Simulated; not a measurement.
## Molecular dynamics of FGaH2

Input file:

```yaml
crystal:
  periodic: [false, false, false]
  atoms:
    - { symbol: F, position_ang: [-0.553153, -0.496862, 1.444956] }
    - { symbol: Ga, position_ang: [0.058419, 0.022633, -0.11884] }
    - { symbol: H, position_ang: [-0.88204, -0.329141, -1.303679] }
    - { symbol: H, position_ang: [1.432274, 0.742971, -0.042636] }
basis:
  gaussian: { orbitals: def2-SVP }
hamiltonian:
  xc: r2scan
  dispersion: d4
md:
  timestep: 2.0
  n_steps: 40
  ensemble: nve
  temperature: 100.0
  initial_velocities: maxwell_boltzmann
  seed: 67554
scf:
  lower_state_search: "off"
```

Command:

```bash
$ dft run input.yaml --threads 1 --pin off --max-ram 2048MiB --backend cpu --events-out ev --progress --plain --runs-dir out
```

It starts from a relaxed structure.

Output, in part (step lines, the closing report, with atoms numbered from 0):

```
md step     0: t =     0.00 fs  T =   100.0 K  F+E_penalty+E_count = -55117.79751506 eV  E_kin = 0.025852 eV  conserved = -55117.77166306 eV  (12 SCF iters)
[... lines left out ...]
Total energy: -55117.77927995 eV, -2025.5410283654 hartree
Atom 0 at    -0.549128    -0.493663     1.427198 Å, force    -0.169679    -0.184002     0.641773 eV/Å
Atom 1 at     0.058451     0.022165    -0.115476 Å, force     0.026531     0.113421    -0.398152 eV/Å
Atom 2 at    -0.948569    -0.366281    -1.229789 Å, force     0.101180     0.054483    -0.148374 eV/Å
Atom 3 at     1.420754     0.752186    -0.014478 Å, force     0.041968     0.016098    -0.095247 eV/Å
Dipole moment:     0.167816     0.131243    -0.384156 e Å
```

The steps, from the saved trajectory:

```tsv
time (fs)	T (K)	potential energy less start (eV)	conserved less start (meV/atom)
0.0	100	0.000	0.00
2.0	93	0.002	0.01
4.0	74	0.007	0.04
6.0	50	0.013	0.07
8.0	27	0.019	0.08
10.0	9	0.024	0.11
12.0	2	0.026	0.12
14.0	9	0.024	0.11
16.0	27	0.019	0.08
18.0	49	0.013	0.06
20.0	70	0.008	0.04
22.0	86	0.004	0.02
24.0	92	0.002	0.01
26.0	86	0.004	0.02
28.0	69	0.008	0.05
30.0	48	0.014	0.07
32.0	30	0.018	0.09
34.0	18	0.022	0.10
36.0	16	0.022	0.11
38.0	25	0.020	0.10
40.0	41	0.015	0.06
42.0	59	0.011	0.04
44.0	72	0.007	0.04
46.0	78	0.006	0.03
48.0	76	0.006	0.03
50.0	65	0.009	0.04
52.0	50	0.013	0.07
54.0	36	0.017	0.09
56.0	28	0.019	0.09
58.0	26	0.019	0.09
60.0	31	0.018	0.09
62.0	42	0.015	0.08
64.0	56	0.012	0.05
66.0	67	0.009	0.04
68.0	71	0.008	0.04
70.0	69	0.008	0.04
72.0	62	0.010	0.04
74.0	51	0.013	0.06
76.0	39	0.016	0.08
78.0	31	0.018	0.09
80.0	31	0.018	0.09
```

The run went to its last step. The conserved energy stayed within 0.12 meV per atom of its start (net change 0.085 meV per atom), so the integration is sound. The temperature averaged 0.51 of the 100 K drawn at the start: a run that starts near a minimum puts about half its kinetic energy into the potential. A step of 2 fs is long for free X–H stretches (periods near 10 fs) and can bias their spread and the temperature. A run of 0.08 ps of so small a system gives no equilibrium averages.

The same pairs are bonded in the first frame and the last. Pairs count as bonded within 1.25 times the sum of covalent radii (0.12 Å more for H–H).

Last frame:

```xyz
4
Properties=species:S:1:pos:R:3
F -0.549 -0.494 1.427
Ga 0.059 0.022 -0.116
H -0.949 -0.366 -1.230
H 1.421 0.752 -0.015
```

Run time: 22 s on 1 thread of Intel(R) Xeon(R) 6975P-C (Granite Rapids), with other jobs on the host, peak memory 0.22 GiB.
